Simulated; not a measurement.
A nudged elastic band was laid between two geometries of BH4NO + H2S (10 atoms, charge 0, multiplicity 1).

Theory: RKS PBE0-D4/6-31G*.

```json
{
 "movable images": "9",
 "climbing image": "yes",
 "spring": "5.0 eV/Å²",
 "optimiser": "quadratic models (default)",
 "start path": "through a guess of the saddle point",
 "force threshold": "0.03 eV/Å",
 "iteration limit": "60",
 "end points": "relaxed"
}
```

Initial state:

```xyz
10
Properties=species:S:1:pos:R:3
B 0.156 -0.656 0.380
N -0.048 -0.379 1.745
H -0.821 -0.762 2.264
H 0.677 0.026 2.321
O 1.301 -0.187 -0.206
H 1.312 -0.372 -1.151
H -0.683 -1.257 -0.239
S -0.317 3.003 0.379
H -1.430 3.498 0.951
H -0.435 1.809 0.998
```

Final state:

```xyz
10
Properties=species:S:1:pos:R:3
B -0.071 0.377 0.254
N -0.132 0.018 1.855
H -0.219 -0.989 1.989
H 0.743 0.324 2.284
O 1.110 -0.330 -0.119
H 1.338 -0.117 -1.030
H -1.149 0.031 -0.196
S 0.139 2.298 0.156
H -1.147 2.619 -0.075
H -0.902 0.492 2.322
```

Task: What changes between the two ends?

Result: Bonds broken: S8–H10. Bonds formed: B1–S8, N2–H10. BH4NO + H2S becomes BH6NOS.

Task: What energy profile does the band end with?

Result: The run converged. The highest image is number 5 of 0 to 10, 21.3 kcal/mol above the first end and 24.5 kcal/mol above the last; the last end lies 3.3 kcal/mol below the first. A vibrational analysis at the climbing image gives one clearly imaginary mode, 1141i cm⁻¹: a first-order saddle point. The orbitals stay closed-shell, which can raise the energy where a bond breaks towards radicals; this wasn't checked here.

| image | path coordinate (Å) | energy (kcal/mol) | S8–H10 (Å) | B1–S8 (Å) | N2–H10 (Å) |
| --- | --- | --- | --- | --- | --- |
| 0 | 0.00 | 0.0 | 1.35 | 3.69 | 2.34 |
| 1 | 0.66 | 0.0 | 1.35 | 3.86 | 2.26 |
| 2 | 1.33 | 0.1 | 1.35 | 3.86 | 2.26 |
| 3 | 1.99 | 0.3 | 1.35 | 3.65 | 2.28 |
| 4 | 2.65 | 3.6 | 1.37 | 3.10 | 1.94 |
| 5 | 3.32 | 21.3 | 1.70 | 2.60 | 1.26 |
| 6 | 3.85 | 7.8 | 2.08 | 2.15 | 1.05 |
| 7 | 4.39 | -1.0 | 2.56 | 1.95 | 1.02 |
| 8 | 4.93 | -2.1 | 2.73 | 1.94 | 1.02 |
| 9 | 5.47 | -2.8 | 2.85 | 1.94 | 1.02 |
| 10 | 6.01 | -3.3 | 3.01 | 1.93 | 1.02 |

Task: What is the geometry of the highest image?

Result: 
```xyz
10
Properties=species:S:1:pos:R:3
B 0.046 -0.095 0.299
N -0.019 0.078 1.811
H -0.809 -0.342 2.291
H 0.854 -0.123 2.294
O 1.306 -0.334 -0.152
H 1.336 -0.369 -1.115
H -0.964 -0.348 -0.287
S -0.264 2.488 0.371
H -1.611 2.455 0.337
H -0.162 1.312 1.592
```

Task: What are the harmonic wavenumbers there?

Result: 1141i, 133, 250, 295, 397, 404, 474, 535, 560, 827, 870, 936, 961, 1061, 1201, 1383, 1427, 1507, 1642, 2686, 2716, 3541, 3652, 3870 cm⁻¹.

Run time: 8.1 min on 1 thread of Arm Neoverse V1, on a shared host, peak memory 0.17 GiB.
